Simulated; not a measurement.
Reactions of C4H11N (`CCN(C)C`).

Calculated with an electronic-structure code (gas phase, PBE0-D4/def2-TZVP geometries, no zero-point term in ΔE). CCSD(T)/CBS adds triple-zeta CCSD(T) − MP2 to the extrapolated MP2 energy (def2 sets, frozen cores). This one scheme is used for every species, atoms too. Functionals use def2-TZVPP. B3LYP here is the variant with VWN-RPA as its local correlation; programs differ in this. No spin–orbit coupling; open shells (•) take unrestricted orbitals. Spin–orbit coupling would lower the free atoms: a little for C. def2 core potentials past Kr. Bonds to Hf are less sure, by a few kJ/mol each and by 10 to 20 or more in all where they break to atoms, as the def2 sets lack core-valence functions. One conformer a species, not always the lowest.

| reaction | B3LYP-D4 (kcal/mol) | HF/CBS(def2) (kcal/mol) | B2PLYP (kcal/mol) | ωB97M-V (kcal/mol) | CCSD(T)/CBS(def2) (kcal/mol) |
| --- | --- | --- | --- | --- | --- |
| `CCN(C)C` → `[CH2]` (triplet) + ethylmethylamine | 97.6 | 62.6 | 96.6 | 99.9 | 99.5 |
| `CCN(C)C` → 4 C• + 11 H• + N• | 1461.0 | 1078.9 | 1443.8 | 1461.0 | 1456.0 |
| `CCN(C)C` + `[CH3][Al]([SiH3])[Cl]` → `C[CH2][Al]([SiH3])[Cl]` + `CN(C)C` | 4.3 | 4.0 | 4.5 | 4.7 | 4.8 |
| `CCN(C)C` + `FBF` → `CCB(F)F` + dimethylamine | -13.7 | -15.6 | -14.1 | -14.3 | -13.2 |
| `CCN(C)C` + `C[N](C)[Hf]([OH])([Cl])[N](C)C` → `CC[O][Hf]([Cl])([N](C)C)[N](C)C` + dimethylamine | 3.1 | 1.6 | 3.6 | 4.6 | 5.0 |
| `CCN(C)C` → dimethylamine + ethylene | 21.1 | 14.7 | 20.1 | 23.6 | 22.8 |
| `CCN(C)C` + H₂ → `CN(C)C` + CH₄ | -16.4 | -20.6 | -17.3 | -15.7 | -15.2 |
| `CCN(C)C` → `CCCCN` | -9.4 | -10.4 | -9.9 | -10.5 | -10.7 |
| `CCN(C)C` + `O[Si]1(F)CO1` → `CO[Si]1(F)CO1` + `CN(C)C` | 12.6 | 10.8 | 13.4 | 14.3 | 15.2 |
| `CCN(C)C` → `CCCNC` | -3.8 | -4.7 | -3.9 | -4.1 | -4.0 |

Largest T1 diagnostic: 0.014, for `C[N](C)[Hf]([OH])([Cl])[N](C)C`.

Wall-clock times of runs on species here (2 to 28 atoms): PBE0-D4/def2-TZVPP single point (18 runs), 0.05 to 9 s each on 2 to 11 threads, plus one NVIDIA H100 GPU for 2 of the runs; PBE0-D4/def2-TZVP vibrational analysis (13 runs), 0.15 s to 3.3 min each on 2 to 4 threads, plus one NVIDIA H100 GPU for one of the runs. They ran on various AMD EPYC, Arm Neoverse and Intel Xeon processors (where recorded). Some hosts and some GPUs were shared, so the times are rough. The program was a development build.
